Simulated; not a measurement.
Sg2+, 104 electrons, occupied as [Rn] 5f14 6d3 7s1 (the NIST ground configuration). Method: scalar-relativistic Kohn-Sham, LDA (Slater exchange, Perdew-Wang correlation), spin-unpolarised, spherical densities, finite nucleus; Fermi nuclear charge, rms radius 5.97 fm (estimated from 0.836 A^(1/3) + 0.57 fm); computed with a radial shooting solver on a logarithmic mesh with Libxc functionals.

Normalised radial functions P(r) = r R(r), r in bohr:

```
   r/bohr * 5p, o 5f (the largest magnitude, 1.6, reaches the edge; | marks zero, & curves that meet)
 0.001818                             &
 0.002545                             o*
 0.003561                             o*
 0.004983                             o *
 0.007029                             o  *
 0.009835                             o    *
  0.01376                             o     *
  0.01926                             o       *
  0.02695                             o       *
  0.03771                             |o   *
  0.05277                           * |o
  0.07385                   *         |  o
   0.1033                   *         |     o
   0.1446                             |*        o
   0.2023                             |          o   *
   0.2831                             |    o   *
   0.3962              *       o      |
   0.5544  *         o                |
   0.7759         o  *                |
    1.086               o        *    |
    1.531                      o     *|
    2.143                           o *
    2.999                            o*
    4.196                             &
    5.872                             &
    8.217                             &
     11.5                             &
    16.09                             &
```

5p: eigenvalue -390.16 eV, 3 radial nodes at r = 0.0492, 0.141, 0.326 bohr, <r> = 0.579 bohr, 90 % of the charge inside 0.821 bohr. 5f: eigenvalue -48.100 eV, 1 radial node at r = 0.332 bohr, <r> = 0.861 bohr, 90 % of the charge inside 1.33 bohr.

The calculation behind this took 0.19 s of wall time on one thread (processor not recorded).
